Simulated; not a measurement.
A set of 12 reactions (ligand exchange), with CCSD(T)/CBS values in kJ/mol:

```csv
reaction,ΔE
`[BH2][GeH2][SiH2][SiH3]` + `[CH3][Al]([CH3])[NH2]` → `B[NH][Al]([CH3])[CH3]` + `[SiH3][SiH2][GeH3]`,-134.3
`B[CH2][GeH2][CH3]` + `[NH2][AlH][OH]` → `B[O][AlH][NH2]` + `[CH3][GeH2][CH3]`,-116.7
`[F][Ga]([F])[SiH3]` + `C[SeH]` → `C[Se][Ga]([F])[F]` + SiH₄,-67.4
`[AlH2][NH][Si]1(Cl)CO1` + `OB1CC1` → `[AlH2][O]B1CC1` + `N[Si]1(Cl)CO1`,-37.9
`[SiH3]N[SiH2]S` + `BO[SiH2]S` → `BO[SiH2]S[SiH3]` + `N[SiH2]S`,-4.8
`O[Si](Cl)(Cl)Cl` + `O[SiH3]` → `[SiH3]O[Si](Cl)(Cl)Cl` + H₂O,-24.4
`O[SiH2][SiH2][SiH2]F` + H–F → `O[SiH2]F` + `F[SiH2][SiH3]`,-152.3
`O[SiH2][O][AlH2]` + `N=C[SiH3]` → `[AlH2]/[N]=C\[SiH3]` + `O[SiH2]O`,81.1
`[GeH3][S][GeH3]` + `C[SiH2]N` → `C[SiH2][NH][GeH3]` + `[SH][GeH3]`,40.6
`C[S][Ge][NH2]` + H₂S → `C[S][Ge][SH]` + NH₃,-37.0
`OC(O)C[SiH3]` + `OCO` → `OCO[SiH3]` + `CC(O)O`,-81.3
`[SiH3][SiH]1CBC1` + `C#CS` → `C#CS[SiH3]` + `B1C[SiH2]C1`,-55.6
```

Isolated molecules relaxed with PBE0-D4/def2-TZVP; ΔE leaves out vibrations. CCSD(T)/CBS adds triple-zeta CCSD(T) − MP2 to the extrapolated MP2 energy (def2 sets, frozen cores). This one scheme is used for every species. Functionals use def2-TZVPP. B3LYP here is the variant with VWN-RPA as its local correlation; programs differ in this. For Ga, Ge, Se outer-core shells are correlated without core-valence functions, which leaves a few kJ/mol of doubt a bond. Scalar relativity is left out up to krypton. One conformer a species, not always the lowest.

(1) Give the mean, mean absolute and largest difference (level minus CCSD(T)/CBS, kJ/mol) for: r2SCAN-D4, PBE0-D4, B3LYP-D4, ωB97X-V, ωB97M-V, B2PLYP, PBE, r2SCAN, B3LYP, HF/def2-TZVPP, CCSD/def2-TZVPP, MP2/def2-QZVPP, SCS-MP2/def2-QZVPP, HF/CBS(def2). (Estimate.)

The largest T1 diagnostic in the set is 0.015, for `[AlH2]/[N]=C\[SiH3]` (customary mark 0.02).

CCSD(T)/CBS is a level of theory with its own doubt, and the functionals carry their triple-zeta basis error, so these figures describe this set and don't rank the functionals.

## Answers

(1) The program gave:
```tsv
level	mean	mean absolute	largest
r2SCAN-D4	-0.8	3.5	-9.3
PBE0-D4	2.2	6.6	16.1
B3LYP-D4	-2.4	3.5	-9.9
ωB97X-V	0.0	3.0	6.3
ωB97M-V	-0.9	3.3	-9.2
B2PLYP	-3.1	5.3	-12.6
PBE	3.2	8.6	-17.6
r2SCAN	-0.9	3.8	9.7
B3LYP	-3.0	6.9	-13.8
HF/def2-TZVPP	-8.9	15.0	-35.4
CCSD/def2-TZVPP	-0.5	4.0	6.9
MP2/def2-QZVPP	-2.3	2.8	-8.9
SCS-MP2/def2-QZVPP	-3.3	5.2	-12.9
HF/CBS(def2)	-9.4	15.8	-38.6
```

Wall times of runs on species here (2 to 14 atoms): PBE0-D4/def2-TZVPP single point (48 runs), 0.15 to 6 s each on 2 to 4 threads, plus one NVIDIA H100 GPU for one of the runs; B97M-V/def2-TZVPP single point (34 runs), 0.45 to 18 s each on 2 to 4 threads; PBE0-D4/def2-TZVP relaxation (48 runs), 0.6 s to 2.5 min each on 2 to 4 threads, plus one NVIDIA H100 GPU for 3 of the runs; PBE0-D4/def2-TZVP vibrational analysis (34 runs), 0.8 s to 4.2 min each on 2 to 4 threads. They ran on various AMD EPYC, Arm Neoverse and Intel Xeon processors (where recorded). Some hosts and some GPUs were shared, so the times are rough. The program was a development build.
